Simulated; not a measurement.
The numbers below are computed, except where a source is named.
Rn III, configuration [Xe] 4f14 5d10 6s1.5 6p4.5 (fractional occupations, a model configuration). Code: a radial shooting solver on a logarithmic mesh with Libxc functionals. Model: scalar-relativistic Kohn-Sham, PBEsol, spin-polarised, spherical densities, finite nucleus; open shells are filled with parallel spins first (spin-orbit coupling, left out, can overturn this in heavy ions); Fermi nuclear charge, rms radius 5.6915 fm.

Unscreened Slater integrals over Kohn-Sham orbitals (hartree). They are taken over the spin-up orbitals.

integral,value
"F0(6p,6p)",0.40536
"F2(6p,6p)",0.22266
"F0(6p,6s)",0.44288
"G1(6p,6s)",0.27783
"F0(6p,5d)",0.49473
"F2(6p,5d)",0.16251
"G1(6p,5d)",0.055334
"G3(6p,5d)",0.049983
"F0(6s,6s)",0.49918
"F0(6s,5d)",0.58835
"G2(6s,5d)",0.11254
"F0(5d,5d)",0.83863
"F2(5d,5d)",0.44275
"F4(5d,5d)",0.29876

Derived for the open shells (J is the average intra-shell exchange parameter used in DFT+U). 6p: J = F2/5 = 0.04453 hartree.

The run behind this took 0.32 s (wall time) on one thread (processor not recorded).
